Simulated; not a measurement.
Reaction (redistribution): `CC(=O)OBCl` + `[CH3][SnH2][SiH3]` → `CBOC(C)=O` + `[SiH3][SnH2][Cl]`

Gas-phase electronic energies from the program, PBE0-D4/def2-TZVP geometries. CCSD(T)/CBS adds triple-zeta CCSD(T) − MP2 to the extrapolated MP2 energy (def2 sets, frozen cores). DFT in def2-TZVPP. Elements past krypton have def2 core potentials. For Sn outer-core shells are correlated without core-valence functions, which leaves a few kJ/mol of doubt a bond. Each species was taken in one conformer, which may not be the lowest.

`CC(=O)OBCl`:

Z-matrix (Å, degrees):
```
C
C 1 1.491
H 1 1.092 2 109.3
H 1 1.087 2 109.9 3 -121.3
H 1 1.092 2 109.7 3 117.1
O 2 1.190 1 126.8 3 120.3
O 2 1.380 1 110.6 3 -57.9
B 7 1.361 2 122.1 1 -158.6
Cl 8 1.745 7 116.7 2 -172.6
H 8 1.186 7 123.0 2 9.5
```

`[CH3][SnH2][SiH3]`:

Z-matrix (Å, degrees):
```
C
Sn 1 2.145
H 1 1.090 2 109.9
H 1 1.090 2 109.8 3 -120.0
H 1 1.090 2 109.9 3 120.0
Si 2 2.564 1 110.9 3 -60.2
H 2 1.713 1 109.0 3 178.4
H 2 1.713 1 109.0 3 61.2
H 6 1.487 2 111.1 1 179.8
H 6 1.488 2 110.2 1 59.5
H 6 1.488 2 110.2 1 -59.9
```

`CBOC(C)=O`:

Z-matrix (Å, degrees):
```
C
B 1 1.553
H 1 1.095 2 110.5
H 1 1.097 2 109.0 3 114.9
H 1 1.091 2 114.1 3 -123.5
O 2 1.376 1 118.3 3 124.8
H 2 1.196 1 123.2 3 -53.4
C 6 1.369 2 122.6 1 171.2
C 8 1.494 6 111.1 2 153.0
O 8 1.193 6 122.8 2 -29.0
H 9 1.092 8 109.7 6 -60.6
H 9 1.087 8 110.0 6 178.0
H 9 1.092 8 109.5 6 56.6
```

`[SiH3][SnH2][Cl]`:

```xyz
8

Si   -0.258   -1.248    0.477
Sn    0.397    1.009   -0.539
Cl   -1.121    2.551    0.369
H     0.650   -2.308   -0.036
H    -1.657   -1.561    0.093
H    -0.141   -1.163    1.954
H     1.937    1.588   -0.090
H     0.193    1.131   -2.229
```

Problem. Is it downhill or uphill in electronic energy at CCSD(T)/CBS, and by how much? (Best estimate.)

Solution. The program gave: Downhill: ΔE = -28.5 kJ/mol.

Problem. What do these levels give: revPBE-D4, r2SCAN0-D4, BHLYP-D4, ωB97X-V, ωB97M-V, PBE-QIDH, PBE, r2SCAN, LC-ωPBE, CCSD/def2-SVP, CCSD/def2-TZVPP, HF/def2-QZVPP? (Estimate.)

Solution. The program gave: revPBE-D4 -26.6, r2SCAN0-D4 -32.8, BHLYP-D4 -39.8, ωB97X-V -33.1, ωB97M-V -31.3, PBE-QIDH -27.7, PBE -28.0, r2SCAN -31.6, LC-ωPBE -31.6, CCSD/def2-SVP -22.1, CCSD/def2-TZVPP -24.8, HF/def2-QZVPP -49.3 kJ/mol.

Largest T1 diagnostic among the species: 0.014.

In def2-TZVPP, CCSD(T) changes the Hartree–Fock value by +26.6 kJ/mol (the triples alone add +3.8 kJ/mol) and MP2 changes it by +29.1 kJ/mol. At CCSD(T), def2-SVP lies +9.6 kJ/mol from the extrapolated value and def2-TZVPP +7.5 kJ/mol. From BLYP to BHLYP (50 % exact exchange), in def2-TZVPP and without D4, ΔE moves by −6.9 kJ/mol.

Wall-clock times of runs on species here (8 to 13 atoms): revPBE-D4/def2-TZVPP single point (4 runs), 1.2 to 2.9 s each on 2 to 4 threads; LC-wPBE/def2-TZVPP single point, 2.5 s on 4 threads; r2SCAN0-D4/def2-TZVPP single point (4 runs), 2.5 to 8 s each on 2 to 4 threads; B97M-V/def2-TZVPP single point (4 runs), 3.9 to 11 s each on 2 to 4 threads; MP2/def2-QZVPP single point (4 runs), 16 to 22 s each on 2 to 4 threads; PBE0-D4/def2-TZVP vibrational analysis (4 runs), 1.9 to 2.5 min each on 2 to 4 threads. They ran on Intel Xeon 6975P-C or Intel Xeon at 2.6 GHz (where recorded). Some hosts were shared with other jobs. The program was a development build.
